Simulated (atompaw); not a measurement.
**What the settings do to the PAW (atompaw) potential of Ra**

Base potential:

```json
{
  "Element": "Ra",
  "Generator": "atompaw 4.2.0.5",
  "Type": "PAW",
  "Functional": "PBE",
  "Relativity": "scalar-relativistic",
  "Frozen core": "[Rn]",
  "Valence charge": "2",
  "Reference configuration": "6d0 7s1.5 7p0 (charge +0.5)",
  "Partial waves": "7s (bound): rc 3.00 bohr; 7s channel at -0.05 Ry: rc 3.00 bohr; 7p (bound, empty): rc 3.00 bohr; 7p channel at 1.45 Ry: rc 3.00 bohr; 6d (bound, empty): rc 3.00 bohr; 6d channel at 0.3 Ry: rc 3.00 bohr",
  "Local potential": "troulliermartins scheme with l = 3 at 0 Ry, radius 2.25 bohr",
  "Core correction": "smooth core density matched at 1.95 bohr",
  "Augmentation charge": "besselshape compensation charge, radius 2.80 bohr; PAW radius 3.00 bohr; waves and projectors: custom polynom vanderbiltortho"
}
```

Cutoffs, loose and tight: the cutoffs (Ry, on a coarse ladder) from which the occupation-weighted sum of valence levels, in a spherical-Bessel basis at the reference potential, stays within 10 and 1 mRy of its value at 400 Ry. They see the waves, projectors and local potential, not the compensation charge or the core. A dash means not determined.

A true bound ghost makes a file unfit for plane-wave use even where its test errors are small: the radial tests pick states by their node count and pass the ghost by.

```tsv
change	outcome	cutoff, loose	cutoff, tight	bound ghosts
base	generated	6 Ry	6 Ry	s, p
all radii scaled by about 0.78 (s 2.34, p 2.34, d 2.34 bohr); local potential troulliermartins scheme with l = 3 at 0 Ry, radius 1.76 bohr; augmentation besselshape compensation charge, radius 2.18 bohr; PAW radius 2.34 bohr; waves and projectors: custom polynom vanderbiltortho; core correction smooth core density matched at 1.52 bohr	failed: atompaw: The overlap operator has at least one negative eigenvalue!	–	–	–
all radii scaled by about 0.86 (s 2.58, p 2.58, d 2.58 bohr); local potential troulliermartins scheme with l = 3 at 0 Ry, radius 1.94 bohr; augmentation besselshape compensation charge, radius 2.40 bohr; PAW radius 2.58 bohr; waves and projectors: custom polynom vanderbiltortho; core correction smooth core density matched at 1.68 bohr	failed: atompaw: The overlap operator has at least one negative eigenvalue!	–	–	–
all radii scaled by about 0.95 (s 2.86, p 2.86, d 2.86 bohr); local potential troulliermartins scheme with l = 3 at 0 Ry, radius 2.16 bohr; augmentation besselshape compensation charge, radius 2.68 bohr; PAW radius 2.86 bohr; waves and projectors: custom polynom vanderbiltortho; core correction smooth core density matched at 1.86 bohr	generated	6 Ry	8 Ry	s, p
all radii scaled by about 1.09 (s 3.28, p 3.28, d 3.28 bohr); local potential troulliermartins scheme with l = 3 at 0 Ry, radius 2.46 bohr; augmentation besselshape compensation charge, radius 3.06 bohr; PAW radius 3.28 bohr; waves and projectors: custom polynom vanderbiltortho; core correction smooth core density matched at 2.12 bohr	generated	6 Ry	6 Ry	s, p
all radii scaled by about 1.19 (s 3.56, p 3.56, d 3.56 bohr); local potential troulliermartins scheme with l = 3 at 0 Ry, radius 2.68 bohr; augmentation besselshape compensation charge, radius 3.32 bohr; PAW radius 3.56 bohr; waves and projectors: custom polynom vanderbiltortho; core correction smooth core density matched at 2.32 bohr	generated	6 Ry	6 Ry	s, p
all radii scaled by about 1.27 (s 3.80, p 3.80, d 3.80 bohr); local potential troulliermartins scheme with l = 3 at 0 Ry, radius 2.86 bohr; augmentation besselshape compensation charge, radius 3.56 bohr; PAW radius 3.80 bohr; waves and projectors: custom polynom vanderbiltortho; core correction smooth core density matched at 2.48 bohr	generated	6 Ry	6 Ry	s, p
```

Reading the sweep of the scale of all radii (base = 1) (base included, trends over the rows without a ghost): Bound ghosts are found at 0.95, 1, 1.09, 1.19, 1.27. Every judged row has one, so this setting neither creates nor removes them. The generation fails at 0.78, 0.86.

Timing: 7 timed runs behind this (2 unconverged or failed) lasted 41 to 42 s of wall time each (median 42 s), on one thread (processor not recorded).
